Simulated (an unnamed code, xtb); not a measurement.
One start relaxed at several levels (xtb for GFN2-xTB, else the unnamed code in def2-TZVP; the unnamed code runs unrestricted): C5H5 (intended: SMILES [CH]1C=CC=C1), force-field geometry of the drawing.

```xyz
10

C      1.2658     0.1315    -0.3581
C      0.1425     1.1090    -0.4729
C     -0.9470     0.6359     0.1075
C     -0.6569    -0.6766     0.6508
C      0.6038    -0.9780     0.3909
H      1.5615    -0.2214    -1.3687
H      0.2013     2.0697    -0.9668
H     -1.8978     1.1495     0.1594
H     -1.3533    -1.3141     1.1792
H      1.0801    -1.9058     0.6788
```
Charge 0, spin multiplicity 2.

The start has about Cs symmetry, which a relaxation tends to keep; saddle points are then followed down their imaginary modes, and whether a run stops on one can hang on numerical noise. Bonds are judged by distance (1.2 times the sum of covalent radii, 1.32 for bridging hydrogen, 1.5 where pieces are held stiffly; atoms across a flat four-ring of two O, N, S or halogen bridges, and doubly bridged s-block atoms, are not joined).

The multiplicity alone is fixed; the levels may sit in different spatial states.

```
level                      first stationary point  lowering from it (kcal/mol)  final structure  point group   C–C bonds (Å)   C–H bonds (Å)  lowest mode (cm⁻¹)  rough cost (core-s, shared machine)
-------------------  ----------------------------  ---------------------------  ---------------  -----------  --------------  --------------  ------------------  -----------------------------------
GFN2-xTB                                  minimum                          0.0       same bonds          C2v  1.365 to 1.459  1.073 to 1.075                 278                                    -
B3LYP (VWN5)-D3(BJ)  first-order saddle, 66i cm⁻¹                          0.0       same bonds           Cs  1.364 to 1.479  1.078 to 1.081                 57i                                 1000
```

GFN2-xTB: This xTB method has no spin polarisation; the multiplicity only sets the occupations.
B3LYP (VWN5)-D3(BJ): At the end point <S²> = 0.77.
